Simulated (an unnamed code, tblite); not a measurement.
Cost and result up the ladder for cyclo-(Cl2SiNMe)2 (C₂H₆Cl₄N₂Si₂) (16 atoms). The state is a singlet with charge 0. Geometry: PBE-D4/def2-SVP.

```tsv
atom	x (Å)	y (Å)	z (Å)
Si1	0.757	0.545	0.830
Cl2	0.323	2.211	1.977
Cl3	2.679	-0.019	1.341
N4	-0.430	-0.732	0.871
C5	-0.968	-1.574	1.920
Si6	-0.769	-0.535	-0.828
Cl7	-0.398	-2.196	-2.002
Cl8	-2.688	0.076	-1.299
N9	0.457	0.704	-0.880
C10	0.978	1.569	-1.919
H11	-0.172	-1.865	2.637
H12	-1.379	-2.512	1.494
H13	-1.780	-1.075	2.493
H14	2.058	1.768	-1.761
H15	0.452	2.548	-1.962
H16	0.880	1.087	-2.914
```

The unnamed code on 2 threads of AMD EPYC 7R13 on a shared host and a share (18 GiB) of an NVIDIA H100 80GB HBM3; xTB runs through tblite. Times are rough, summed over both states, and most runs start from the orbitals of an earlier one. PBE0-D4/def2-TZVP serves as the yardstick here, not as an exact answer. The other state is a triplet.

The xTB rows come from tblite.

xTB has no spin-polarisation term.

```
                          level  functions  wall time
                       GFN2-xTB         76          -
                       GFN1-xTB         82          -
               PBE-D4/def2-TZVP        382      8.2 s
PBE0-D4/def2-TZVP (with forces)        382       10 s
            r2SCAN-D4/def2-TZVP        382       18 s
```

(1) Estimate what each level gives for the vertical triplet (eV).

Results:

(1) 
```csv
level,vertical triplet (eV),difference from PBE0-D4/def2-TZVP (eV)
GFN2-xTB,5.13,-0.15
GFN1-xTB,5.92,0.64
PBE-D4/def2-TZVP,4.64,-0.65
PBE0-D4/def2-TZVP (with forces),5.29,0.00
r2SCAN-D4/def2-TZVP,4.99,-0.30
```
